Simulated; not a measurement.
Ru(C5H4SiH3)2 (C10H14RuSi2): single points at one geometry.

```yaml
crystal:
  periodic: [false, false, false]
  atoms:
    - {symbol: Ru, position_ang: [0.059153, -0.002533, 0.000219]}
    - {symbol: C, position_ang: [0.016065, 1.136105, 1.858417]}
    - {symbol: Si, position_ang: [-0.034085, 3.006845, 1.814218]}
    - {symbol: C, position_ang: [-1.122444, 0.237527, 1.812158]}
    - {symbol: C, position_ang: [-0.639458, -1.116291, 1.746649]}
    - {symbol: C, position_ang: [0.800995, -1.075387, 1.752778]}
    - {symbol: C, position_ang: [1.204717, 0.304266, 1.822384]}
    - {symbol: H, position_ang: [1.192488, 3.522709, 1.112270]}
    - {symbol: H, position_ang: [-0.068274, 3.611446, 3.196345]}
    - {symbol: H, position_ang: [-1.264906, 3.461801, 1.078761]}
    - {symbol: H, position_ang: [-2.177160, 0.541023, 1.822921]}
    - {symbol: H, position_ang: [-1.259235, -2.020688, 1.704385]}
    - {symbol: H, position_ang: [1.471317, -1.943251, 1.718092]}
    - {symbol: H, position_ang: [2.240086, 0.667699, 1.843765]}
    - {symbol: C, position_ang: [-0.072360, -1.133708, -1.858427]}
    - {symbol: Si, position_ang: [-0.282191, -2.993317, -1.815312]}
    - {symbol: C, position_ang: [-1.130463, -0.141478, -1.817101]}
    - {symbol: C, position_ang: [-0.534310, 1.166311, -1.749120]}
    - {symbol: C, position_ang: [0.897457, 1.002953, -1.748787]}
    - {symbol: C, position_ang: [1.182594, -0.406071, -1.816885]}
    - {symbol: H, position_ang: [0.888344, -3.612052, -1.100995]}
    - {symbol: H, position_ang: [-0.353834, -3.593606, -3.197879]}
    - {symbol: H, position_ang: [-1.554812, -3.340620, -1.092401]}
    - {symbol: H, position_ang: [-2.207104, -0.354207, -1.832694]}
    - {symbol: H, position_ang: [-1.075030, 2.120184, -1.709307]}
    - {symbol: H, position_ang: [1.639055, 1.810615, -1.710865]}
    - {symbol: H, position_ang: [2.183384, -0.856254, -1.833610]}
basis:
  gaussian: {orbitals: def2-SVP, initial_orbitals: start.molden}
hamiltonian: {xc: pbe, dispersion: d4}
scf: {omitted_lower_state_checks: [starts]}
output: {orbitals: {seedname: orbitals}}
```

The file start.molden holds the orbitals of an earlier run on this structure, at another level or in another basis.

```sh
$ dft run in.yaml --threads 4 --pin off --events-out ev --progress --plain --max-ram 6963MiB
```

It prints (some lines left out):

```
Functional definition: PBE
3083 factors; their error is unknown
mean field evaluation 1: about -28903.2170 eV, gradient 1.2e1 eV
mean field evaluation 2: about -28903.6340 eV, gradient 3.5e-1 eV
mean field evaluation 4: about -28903.4338 eV, gradient 1.8e-3 eV
mean field -28903.43380176 eV, -1062.1816007634 hartree, gradient 1.2e-5 eV, S^2 0.000000; 0 other end points of the search recorded, 0 dependent functions left out
reference -28903.43386600 eV, -1062.1816031243 hartree; 59, 59 occupied and 218, 218 virtual orbitals, 3083 factors
Total energy: -28904.49293765 eV, -1062.2205232897 hartree
Checks for a lower state left out: starts
```

It took 8 s on 4 threads of Arm Neoverse V1 on a shared host.

First input, but with `correlation: {method: mp2}` and without the key `hamiltonian` (abridged; 16 s):

```
Functional definition: HF
mean field -28798.28664259 eV, -1058.3175139353 hartree, gradient 3.6e-6 eV, S^2 0.000000
20 core orbitals not correlated: weight in the atoms' cores, before any rotation towards them, 1.000 or more for the frozen orbitals, at most 0.000 for the correlated occupied ones
second order -55.53875776 eV of doubles, -0.00000000 eV of singles
Total energy: -28853.82540035 eV, -1060.3585256375 hartree
Checks for a lower state left out: starts
```

Geometry: PBE-D4/def2-SVP.

In the def2 sets Ru takes a core potential; there is no spin–orbit coupling. Correlated methods freeze 20 core orbitals; core or outer-core shells of Ru are correlated, in sets that lack core-valence functions. At MP2/def2-SVP the test of the restricted singlet for broken spin symmetry was undecided.
